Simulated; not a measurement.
Dispersion coefficients C6 (hartree bohr^6) between ground-configuration atoms and ions, from the Casimir-Polder integral (3/pi) of alpha_A(iw) alpha_B(iw). Method: scalar-relativistic Kohn-Sham, LB94 model potential, spin-polarised, spherical densities, finite nucleus; open shells are filled with parallel spins first (spin-orbit coupling, left out, can overturn this in heavy ions); Fermi nuclear charge, rms radius of each element as measured or else 0.836 A^(1/3) + 0.57 fm; computed with a radial shooting solver on a logarithmic mesh with Libxc functionals. Response by self-consistent Sternheimer equations with the Hartree and adiabatic LDA kernel, the relativistic mass of each level held fixed and spin-orbit coupling left out. For heavy and open-shell atoms this level of theory can miss by tens of per cent.

\begin{tabular}{lrrrrrr}
C6 & Tm & C3+ & Ag & Cs & Ac2+ & No+ \\ \hline
Tm & 1239 &  &  &  &  &  \\
C3+ & 52.54 & 2.410 &  &  &  &  \\
Ag & 526.0 & 24.14 & 244.7 &  &  &  \\
Cs & 1934 & 76.36 & 771.2 & 3313 &  &  \\
Ac2+ & 678.9 & 30.86 & 312.5 & 1003 & 399.6 &  \\
No+ & 535.1 & 24.71 & 251.6 & 779.7 & 321.0 & 259.7 \\
\end{tabular}

Static polarisabilities (bohr^3): Tm ([Xe] 4f13 6s2) 100.5, C3+ ([He] 2s1) 3.200, Ag ([Kr] 4d10 5s1) 33.34, Cs ([Xe] 6s1) 237.0, Ac2+ ([Rn] 7s1) 44.43, No+ ([Rn] 5f14 7s1) 33.02. The combination rule 2 Ca Cb / ((alpha_b/alpha_a) Ca + (alpha_a/alpha_b) Cb) gives 735.1 for Cs-Ag, against 771.2 from the integral.

Run times: 6 timed runs behind this took 0.15 to 2.6 s of wall time each (median 1.8 s), on one thread (processor not recorded).
